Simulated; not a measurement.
Dispersion coefficients C6 (hartree bohr^6) between ground-configuration atoms and ions, from the Casimir-Polder integral (3/pi) of alpha_A(iw) alpha_B(iw). All-electron calculation, scalar-relativistic Kohn-Sham, LDA (Slater exchange, Perdew-Wang correlation), spin-polarised, spherical densities, finite nucleus; open shells are filled with parallel spins first (spin-orbit coupling, left out, can overturn this in heavy ions); Fermi nuclear charge, rms radius of each element as measured or else 0.836 A^(1/3) + 0.57 fm. Program: a radial shooting solver on a logarithmic mesh with Libxc functionals. Response by self-consistent Sternheimer equations with the Hartree and adiabatic LDA kernel, the relativistic mass of each level held fixed and spin-orbit coupling left out. For heavy and open-shell atoms this level of theory can miss by tens of per cent.

| C6 | C | Zr3+ | Co2+ | Ga3+ | Mo | W | Ac |
|---|---|---|---|---|---|---|---|
| C | 54.13 |  |  |  |  |  |  |
| Zr3+ | 32.52 | 23.49 |  |  |  |  |  |
| Co2+ | 21.84 | 15.97 | 10.92 |  |  |  |  |
| Ga3+ | 10.35 | 8.447 | 5.856 | 3.351 |  |  |  |
| Mo | 192.6 | 107.3 | 72.20 | 33.14 | 742.2 |  |  |
| W | 204.2 | 116.0 | 78.10 | 36.25 | 769.7 | 803.6 |  |
| Ac | 386.2 | 203.9 | 137.1 | 61.16 | 1559 | 1595 | 3362 |

Static polarisabilities (bohr^3): C ([He] 2s2 2p2) 13.38, Zr3+ ([Kr] 4d1) 5.661, Co2+ ([Ar] 3d7) 3.799, Ga3+ ([Ar] 3d10) 1.491, Mo ([Kr] 4d5 5s1) 71.31, W ([Xe] 4f14 5d4 6s2) 66.49, Ac ([Rn] 6d1 7s2) 183.3. The combination rule 2 Ca Cb / ((alpha_b/alpha_a) Ca + (alpha_a/alpha_b) Cb) gives 182.7 for Zr3+-Ac, against 203.9 from the integral.

Run times: 7 timed runs behind this took 0.26 to 2.5 s of wall time each (median 1 s), on one thread (processor not recorded).
